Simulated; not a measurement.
The numbers below are computed, except where a source is named.
Ionisation of Cm+, [Rn] 5f7 7s2, to Cm2+, [Rn] 5f8, under several functionals. Scalar-relativistic Kohn-Sham, spin-polarised, spherical densities, finite nucleus; open shells are filled with parallel spins first (spin-orbit coupling, left out, can overturn this in heavy ions); a radial shooting solver on a logarithmic mesh with Libxc functionals.

| functional | E(Cm+) (hartree) | Exc (hartree) | IE (eV) | -e(HOMO) (eV) | <r> HOMO (bohr) | IE error (eV) |
|---|---|---|---|---|---|---|
| LDA (Slater exchange, Perdew-Zunger correlation) | -31184.1171 | -494.6824 | 12.085 | 10.500 | 3.504 | -0.315 |
| revPBE | -31199.8821 | -510.3194 | 11.786 | 10.129 | 3.550 | -0.614 |
| LDA (Slater exchange, Perdew-Wang correlation) | -31184.1114 | -494.6774 | 12.133 | 10.482 | 3.508 | -0.267 |
| PBEsol | -31191.9166 | -502.4036 | 11.832 | 10.267 | 3.526 | -0.568 |
| MS2 meta-GGA | -31198.7995 | -507.7491 | 11.866 | 10.220 | 3.572 | -0.534 |
| PW91 | -31201.7118 | -512.1192 | 11.982 | 10.266 | 3.536 | -0.418 |

NIST Atomic Spectra Database: 12.4 eV (semi-empirical). Closest: LDA (Slater exchange, Perdew-Wang correlation). The Delta-SCF values span 0.35 eV, the total energies 17.60 hartree. The highest occupied level is 7s. Open shells are spherical and high-spin; term and fine-structure splittings are not resolved. Spin-orbit splitting is averaged out at the scalar-relativistic level.

Timing: 12 timed runs behind this took 0.3 to 0.41 s of wall time each (median 0.34 s), on one thread (processor not recorded).
